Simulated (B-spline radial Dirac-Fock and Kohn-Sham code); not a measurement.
# Rn²⁺: non-radiative channels of the 3d3/2 vacancy

System: the Rn²⁺ ion in the configuration 1s2 2s2 2p6 3s2 3p6 3d10 4s2 4p6 4d10 4f14 5s2 5p6 5d10 6s2 6p4, inside a Watson sphere of charge -2 and radius 2.4 Å (a model of the Madelung potential; inside it an electron's potential energy is raised by 12.0 eV).

Method: one-electron (LDA, Dirac) transition rates at Dirac-Fock energies. Computed with an atomic code on a B-spline grid. Kinetic energies are configuration averages from the vacuum level; the two-hole energies are estimated from single-hole states.

```tsv
transition	kinetic energy (eV)	width (meV)	share (%)
M4-M5O4	43.44	156	5.2
M4-N1N4	1300.0	94.9	3.2
M4-N3N4	1601.5	168	5.6
M4-N4N4	1833.9	155	5.2
M4-N4N5	1862.9	306	10.3
M4-N4N6	2171.5	183	6.2
M4-N4N7	2175.3	219	7.3
M4-N5N6	2198.2	212	7.1
M4-N6N6	2504.3	206	6.9
M4-N6N7	2510.2	594	19.9
```

The listed channels hold 77 % of the non-radiative rate. Summed by principal shells, of 2.98 eV in all: MNN 81.2 %, MNO 11.6 %, MMO 6.0 %, MOO 0.6 %, MNP 0.4 %, MMP 0.2 %.
